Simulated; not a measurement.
The numbers below are computed, except where a source is named.
Dispersion coefficients C6 (hartree bohr^6) between ground-configuration atoms and ions, from the Casimir-Polder integral (3/pi) of alpha_A(iw) alpha_B(iw). Code: a radial shooting solver on a logarithmic mesh with Libxc functionals. Model: scalar-relativistic Kohn-Sham, LDA (Slater exchange, Perdew-Wang correlation), spin-polarised, spherical densities, finite nucleus; open shells are filled with parallel spins first (spin-orbit coupling, left out, can overturn this in heavy ions); Fermi nuclear charge, rms radius of each element as measured or else 0.836 A^(1/3) + 0.57 fm. Response by self-consistent Sternheimer equations with the Hartree and adiabatic LDA kernel, the relativistic mass of each level held fixed and spin-orbit coupling left out. For heavy and open-shell atoms this level of theory can miss by tens of per cent.

| C6 | Pr+ | At | No3+ | Es+ | He | Pt | Dy |
|---|---|---|---|---|---|---|---|
| Pr+ | 829.1 |  |  |  |  |  |  |
| At | 601.9 | 513.6 |  |  |  |  |  |
| No3+ | 129.9 | 127.2 | 43.21 |  |  |  |  |
| Es+ | 567.6 | 452.4 | 109.2 | 411.5 |  |  |  |
| He | 30.98 | 29.26 | 8.626 | 24.97 | 1.865 |  |  |
| Pt | 515.7 | 431.5 | 107.1 | 383.9 | 24.49 | 363.8 |  |
| Dy | 1322 | 928.7 | 187.6 | 887.4 | 45.87 | 798.1 | 2125 |

Static polarisabilities (bohr^3): Pr+ ([Xe] 4f3 6s1) 91.10, At ([Hg] 6p5) 41.44, No3+ ([Rn] 5f13) 6.244, Es+ ([Rn] 5f11 7s1) 47.07, He ([He]) 1.658, Pt ([Xe] 4f14 5d9 6s1) 37.72, Dy ([Xe] 4f10 6s2) 146.1. The combination rule 2 Ca Cb / ((alpha_b/alpha_a) Ca + (alpha_a/alpha_b) Cb) gives 557.1 for Es+-Pr+, against 567.6 from the integral.

Cost: 7 timed runs behind this needed 0.17 to 4.2 s of wall time each (median 3.4 s), on one thread (processor not recorded).
